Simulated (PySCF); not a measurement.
An unknown gives this computed stick spectrum. Computed with PySCF, TDDFT B3LYP/def2-SVPD, vertical, gas phase, core orbitals frozen in the response. Geometries: PBE0-D3(BJ)/def2-SVP, one conformer each.

| state | E (eV) | λ (nm) | f |
| --- | --- | --- | --- |
| S1 | 3.74 | 331.8 | 0.0033 |
| S2 | 4.22 | 293.7 | 0.710 |
| S3 | 4.36 | 284.6 | 0.0001 |
| S4 | 4.73 | 262.0 | 0.0002 |
| S5 | 5.40 | 229.6 | 0.0003 |
| S6 | 5.69 | 218.0 | 0.025 |

Question: Which candidate is it? All have the formula C8H7N.
A. `C(=C=C=C)n1cccc1`
B. `Cc1cccc(C#N)c1`
C. `C=C=Cc1ccccn1`

Answer: A. Its S1, at 3.74 eV, is the lowest among the candidates; the nearest of the others has S1 at 4.53 eV. S1 is HOMO-1→LUMO (93%). Löwdin shares by element: HOMO carbon 47% or more, nitrogen 14% (atoms not listed hold the other 39%); LUMO carbon 70% or more (atoms not listed hold the other 30%). At the same level the other candidates give, for their lowest levels:
- `C=C=Cc1ccccn1`: 4.53 eV (f 0.001); 4.86 eV (f 0.206); 4.92 eV (f 0.002); 5.00 eV (f 0.287); 5.12 eV (f 0.000); T1 3.33 eV; HOMO -6.61, LUMO -1.44 eV
- `Cc1cccc(C#N)c1`: 4.94 eV (f 0.017); 5.46 eV (f 0.168); 6.25 eV (f 0.000); 6.34 eV (f 0.471); 6.53 eV (f 0.461); T1 3.71 eV; HOMO -7.42, LUMO -1.78 eV

Shape of the structure used: `[CH2:1]=[C:2]=[C:3]=[CH:4][n:5]1[cH:6][cH:7][cH:8][cH:9]1`: C3–C4–N5–C6 180°.
Triplets come from the Tamm–Dancoff approximation.

Time and hardware: 3 timed runs behind this (TDDFT B3LYP/def2-SVPD; inputs of 16 atoms) took 68 s to 4 min of wall time each, on one thread (processor not recorded).
